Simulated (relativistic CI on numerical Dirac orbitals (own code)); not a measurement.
**Calculated levels, Am⁷²⁺**

Computed by Dirac-Coulomb-Breit CI, KLI orbitals optimised for each configuration, a model potential for QED, unscaled Slater integrals (own radial code, finite nucleus).

CI space (outside the closed core [Ne]): 3s²3p⁶3d⁵, 3s²3p⁵3d⁶, 3s²3p⁴3d⁷, 3s3p⁶3d⁶, 3p⁶3d⁷, 3s3p⁵3d⁷, 3s²3p⁶3d⁴4s, 3s²3p⁶3d⁴4p, 3s²3p⁴3d⁶4s, 3s²3p⁶3d⁴4d, 3s²3p⁴3d⁶4p, 3s²3p⁵3d⁵4s, 3s²3p⁶3d⁴4f, 3s²3p⁵3d⁵4p, 3s3p⁵3d⁶4s, 3s²3p⁶3d³4s², 3s3p⁵3d⁶4p, 3s²3p⁶3d³4s4p, 3s3p⁶3d⁵4s, 3s²3p⁵3d⁴4s². Levels of other configurations are missing.

```tsv
No.	Configuration	Term	J	E (eV)	%	Landé g	jj configuration (%)
41	3s²3p⁶3d⁵	²G	7/2	719.791	45	1.022	3d3/2 3d5/2^4 (99)
42	3s²3p⁶3d⁵	²S	1/2	727.995	40	1.458	3d3/2 3d5/2^4 (98)
43	3s²3p⁵3d⁶	²D°	5/2	735.753	28	1.182	3p3/2^3 3d5/2^2 (98)
44	3s²3p⁵3d⁶	²P°	3/2	737.175	27	1.317	3p3/2^3 3d5/2^2 (99)
45	3s²3p⁶3d⁵	²D	3/2	751.932	73	0.835	3d3/2 3d5/2^4 (99)
46	3s²3p⁵3d⁶	⁶F°	11/2	880.875	46	1.227	3p3/2^3 3d3/2^3 3d5/2^3 (99)
47	3s²3p⁵3d⁶	⁶F°	9/2	883.158	39	1.317	3p3/2^3 3d3/2^3 3d5/2^3 (99)
48	3s²3p⁵3d⁶	⁴H°	13/2	886.386	68	1.163	3p3/2^3 3d3/2^3 3d5/2^3 (100)
49	3s²3p⁵3d⁶	⁴P°	5/2	894.522	24	1.258	3p3/2^3 3d3/2^3 3d5/2^3 (99)
50	3s²3p⁵3d⁶	²D°	3/2	894.998	30	1.034	3p3/2^3 3d3/2^3 3d5/2^3 (99)
51	3s²3p⁵3d⁶	⁴F°	7/2	895.291	33	1.315	3p3/2^3 3d3/2^3 3d5/2^3 (99)
52	3s²3p⁵3d⁶	⁴I°	15/2	896.524	65	1.132	3p3/2^3 3d3/2^3 3d5/2^3 (100)
53	3s²3p⁵3d⁶	⁶D°	9/2	897.979	22	1.196	3p3/2^3 3d3/2^3 3d5/2^3 (99)
54	3s²3p⁵3d⁶	²F°	7/2	900.859	35	1.124	3p3/2^3 3d3/2^3 3d5/2^3 (100)
55	3s²3p⁵3d⁶	⁴P°	1/2	907.393	34	1.681	3p3/2^3 3d3/2^3 3d5/2^3 (99)
56	3s²3p⁵3d⁶	²I°	13/2	907.917	46	1.112	3p3/2^3 3d3/2^3 3d5/2^3 (100)
57	3s²3p⁵3d⁶	⁴G°	11/2	909.759	40	1.135	3p3/2^3 3d3/2^3 3d5/2^3 (99)
58	3s²3p⁵3d⁶	²G°	9/2	910.655	32	1.116	3p3/2^3 3d3/2^3 3d5/2^3 (99)
59	3s²3p⁵3d⁶	⁴D°	3/2	912.321	25	1.240	3p3/2^3 3d3/2^3 3d5/2^3 (99)
60	3s²3p⁵3d⁶	⁴D°	7/2	916.212	30	1.156	3p3/2^3 3d3/2^3 3d5/2^3 (99)
61	3s²3p⁵3d⁶	⁴D°	5/2	923.236	20	1.154	3p3/2^3 3d3/2^3 3d5/2^3 (99)
62	3s²3p⁵3d⁶	⁴G°	9/2	928.839	36	1.134	3p3/2^3 3d3/2^3 3d5/2^3 (99)
63	3s²3p⁵3d⁶	⁴D°	5/2	930.288	40	1.229	3p3/2^3 3d3/2^3 3d5/2^3 (99)
64	3s²3p⁵3d⁶	²P°	3/2	930.960	31	1.132	3p3/2^3 3d3/2^3 3d5/2^3 (98)
65	3s²3p⁶3d⁵	²D	5/2	937.570	33	1.157	3d5/2^5 (99)
66	3s²3p⁵3d⁶	²H°	11/2	938.597	58	1.111	3p3/2^3 3d3/2^3 3d5/2^3 (99)
67	3s²3p⁵3d⁶	²F°	7/2	939.412	40	1.092	3p3/2^3 3d3/2^3 3d5/2^3 (99)
68	3s²3p⁵3d⁶	²F°	5/2	941.705	27	1.171	3p3/2^3 3d3/2^3 3d5/2^3 (98)
69	3s²3p⁵3d⁶	⁴D°	7/2	942.716	23	1.117	3p3/2^3 3d3/2^3 3d5/2^3 (98)
70	3s²3p⁵3d⁶	²D°	3/2	944.898	40	1.174	3p3/2^3 3d3/2^3 3d5/2^3 (99)
```

Energies count from the lowest computed level; ° marks odd parity. Filled j subshells are mostly left out of the jj labels.

The mean weight of the leading LS term, summed over parents, in these 30 levels is 38 %, and that of the leading jj configuration (from the same eigenvectors) 99 %, so the LS labels are nominal.

At this charge energies of transitions that change n are usually good to better than 1 %, and those within a shell (Δn = 0) to a few per cent.

LS names give the leading component of a level, which can be under half, so a name can repeat, a term be missing and a line seem to break the LS rules.

The calculation behind this took 20 s of wall time on one thread (processor not recorded).
